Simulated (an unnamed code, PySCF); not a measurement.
Gas-phase reaction 2 R1 + R2 → 2 P1, each structure at its B3LYP-D3(BJ)/def2-TZVP stationary point, reached from a drawn start (curvature not checked).
R1, OZr (SMILES [O]=[Zr]) (charge 0, multiplicity 1):
```xyz
2

Zr    -0.0092    -0.0184    -0.8586
O      0.0092     0.0184     0.8586
```
P1, O2Zr (SMILES [O]=[Zr]=[O]) (charge 0, multiplicity 1):
```xyz
3

Zr     0.005     0.006    -0.694
O      1.436    -0.006     0.356
O     -1.441     0.001     0.338
```
R2: O2 (SMILES O=O), charge 0, multiplicity 3.

P less R. No zero-point or thermal terms; singlets are restricted closed shells; open shells are unrestricted; no spin–orbit coupling. The spin states of the d-block species are the ones drawn and need not be the lowest.

Frozen-core correlation throughout.

Codes used: the unnamed code with Gaussian orbitals; PySCF for the D3/D4 terms. No computed number here is a measurement. Elements past Kr take the def2 small-core potentials, without spin–orbit coupling.

```
level                     reaction energy (kcal/mol)
------------------------  --------------------------
HF/def2-SVP                                  -123.74
HF/def2-QZVPP                                -124.44
PBE-D3(BJ)/def2-TZVPP                        -190.60
revPBE-D3(BJ)/def2-TZVPP                     -190.03
r2SCAN/def2-TZVPP                            -201.22
BHLYP-D3(BJ)/def2-TZVPP                      -166.37
BHLYP-D4/def2-TZVPP                          -165.59
MP2/def2-TZVPP                                   ___
CCSD(T)/def2-QZVPP                               ___
```

Question: Some entries are withheld; supply them.

Answer: 
- MP2/def2-TZVPP, reaction energy (kcal/mol): -201.54
- CCSD(T)/def2-QZVPP, reaction energy (kcal/mol): -178.57
